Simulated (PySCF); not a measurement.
Mt¹⁰³⁺ (meitnerium, charge +103) across methods

[He] 2s2 2p2, high-spin 3P determinant. All numbers are calculated (PySCF 2.14, scalar relativity by spin-free X2C-1e, in an even-tempered Gaussian basis (17 s from 110 bohr⁻², ratio 2.2; 14 p from 140 bohr⁻², ratio 2.2; 5 d from 500 bohr⁻², ratio 2.4; 5 f from 760 bohr⁻², ratio 2.4; 4 g from 1100 bohr⁻², ratio 2.4)).

```
method   E (hartree)  mean ε 2s α (eV)  mean ε 2s β (eV)  mean ε 2p α (eV)  Σ⟨r²⟩ (bohr²)   ⟨S²⟩
revPBE     -21410.36          -49109.5          -48993.6          -41249.5       0.008420  2.000
  PBE0     -21406.13          -49188.6          -49046.0          -41319.2       0.008420  2.000
r2SCAN     -21405.11          -49144.5          -49003.6          -41282.3       0.008418  2.000
  TPSS     -21406.99          -49120.1          -48997.8          -41260.5       0.008419  2.000
   UHF  -21399.63765          -49433.2          -49209.5          -41527.9       0.008418  2.000
   PBE     -21408.25          -49106.7          -48990.8          -41249.3       0.008421  2.000
```

Estimate the same row for LDA.

E (hartree) = -21385.49; mean ε 2s α (eV) = -49065.6; mean ε 2s β (eV) = -48947.4; mean ε 2p α (eV) = -41231.5; Σ⟨r²⟩ (bohr²) = 0.008428; ⟨S²⟩ = 2.000.

Spin-orbit coupling is strong in this species (close to jj coupling), so the high-spin LS determinant is a model state, not a physical level.
